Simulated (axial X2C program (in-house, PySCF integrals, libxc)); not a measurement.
**Ω levels of ISgI⁺ from open-shell CI on d3 s0 p(π)0**

Computed with an in-house all-electron X2C program for linear molecules (integrals from PySCF): two-component X2C with atomic mean-field Coulomb and Gaunt terms, basis I dyall-v3z, Sg dyall-v3z (cores contracted in-house). Orbitals come from Hartree–Fock averaged over the configuration Sg d3 s0 p(π)0; CI then distributes these electrons over the d, s, p(π) shells of Sg.

I–Sg–I held linear, both bonds 2.664 Å (near the minimum of the configuration average).

Lowest levels of this model:

| Ω | energy (cm⁻¹) | g∥ | configuration |
| --- | --- | --- | --- |
| 1/2 | 0 | 1.91 | 100% d3 |
| 3/2 | 661 | 1.68 | 100% d3 |
| 3/2 | 3037 | 5.74 | 100% d3 |
| 3/2 | 7912 | 1.00 | 100% d3 |
| 5/2 | 7940 | 5.45 | 100% d3 |
| 1/2 | 9251 | 0.08 | 100% d3 |
| 5/2 | 10750 | 5.04 | 100% d3 |
| 1/2 | 12276 | 0.60 | 100% d3 |
| 1/2 | 13434 | 3.23 | 100% d3 |
| 7/2 | 13561 | 7.74 | 100% d3 |
| 3/2 | 13687 | 3.66 | 100% d3 |
| 9/2 | 14573 | 10.81 | 100% d3 |
| 7/2 | 16982 | 6.83 | 100% d3 |
| 5/2 | 18058 | 4.12 | 100% d3 |
| 5/2 | 18450 | 7.42 | 100% d3 |
| 9/2 | 22025 | 10.94 | 100% d3 |
| 7/2 | 24956 | 7.74 | 100% d3 |

g∥ is the magnitude of 2⟨Lz + ge Sz⟩ for the +Ω component.

(1) From Ω and g∥ of the lowest level, whose 2⟨Lz + ge Sz⟩ is positive, find ⟨Sz⟩ and ⟨Lz⟩ (ge = 2.0023).

Occupations of the active spinors in the lowest level by ω, shell by shell in order of energy: -5/2: 0.09; -3/2: 0.89 0.00 0.00; -1/2: 0.23 0.01 0.00 0.00; 1/2: 0.77 0.01 0.00 0.00; 3/2: 0.67 0.00 0.00; 5/2: 0.32. The leading determinant has weight 0.66 among 97.

This point took 14 s on 1 thread of Arm Neoverse V1, with other jobs on the host.

Dynamic correlation is missing, so gaps between terms are too wide and other configurations may lie lower; the lowest level listed is that of this model, not necessarily the ground state. For d shells the ligand-field splittings (σ, π, δ) and their order can be off by a thousand cm⁻¹ or more. At most 4 roots were kept for each Ω > 0 (twice that for Ω = 0) within 3.2 eV of the lowest, so higher up levels can be missing between those listed; levels with Ω > 0 are doubly degenerate and listed once, Ω = 0 levels singly. Some active spinors are only partly of the character that their shell is named for, so the shell names and counts are nominal. States that fill the shells left empty in the average are placed too high. The molecule was held linear; bending was not examined.

## Answers

(1) Ω = ⟨Lz⟩ + ⟨Sz⟩ = 1/2 and ⟨Lz⟩ + ge⟨Sz⟩ = 0.955, so ⟨Sz⟩ = 0.45 and ⟨Lz⟩ = 0.05.
